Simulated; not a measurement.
Reactions of C2H10BNSi, SMILES `BN[SiH](C)C`.

Computed with an electronic-structure code on PBE0-D4/def2-TZVP structures; ΔE is electronic, products minus reactants. CCSD(T)/CBS is the MP2 limit (def2-TZVPP, def2-QZVPP) plus CCSD(T) − MP2 in def2-TZVPP, frozen cores. This one scheme is used for every species. DFT in def2-TZVPP. B3LYP here is the variant with VWN-RPA as its local correlation; programs differ in this. Elements past krypton have def2 core potentials. For Ge, Sn outer-core shells are correlated without core-valence functions, which leaves a few kJ/mol of doubt a bond. Scalar relativity is left out up to krypton. Each species was taken in one conformer, which may not be the lowest.

```csv
reaction,MP2/CBS(def2) (kcal/mol),r2SCAN-D4 (kcal/mol),CCSD/CBS(def2) (kcal/mol),B3LYP-D4 (kcal/mol)
`BN[SiH](C)C` + `B[O][GeH3]` → `BO[SiH](C)C` + `B[NH][GeH3]`,-5.9,-5.4,-6.2,-5.5
`BN[SiH](C)C` + `C[O][SnH2][OH]` → `C[O][SnH]([CH3])[OH]` + `BN[SiH2]C`,0.3,2.8,1.2,2.1
`BN[SiH](C)C` + `O[SiH2][SiH](O)Cl` → `C[Si@@H](O)[Si@H](O)Cl` + `BN[SiH2]C`,0.0,0.2,0.0,0.0
`BN[SiH](C)C` + `S[SiH2]Cl` → `C[SiH](C)S[SiH2]Cl` + `BN`,-8.4,-7.6,-6.0,-7.4
```

Q: Give the CCSD(T)/CBS values in the same order. (Estimate.)

A: the program gave: -6.0, 1.0, 0.0, -6.9 kcal/mol.

Largest T1 diagnostic: 0.014, for `C[O][SnH2][OH]`.

Wall times of runs on species here (6 to 15 atoms): PBE0-D4/def2-TZVPP single point (12 runs), 0.65 to 47 s each on 2 to 4 threads, plus one NVIDIA H100 GPU for 3 of the runs; PBE0-D4/def2-TZVP vibrational analysis (6 runs), 9 s to 3.8 min each on 2 to 4 threads. They ran on various AMD EPYC and Arm Neoverse processors (where recorded). Some hosts and some GPUs were shared, so the times are rough. The program was a development build.
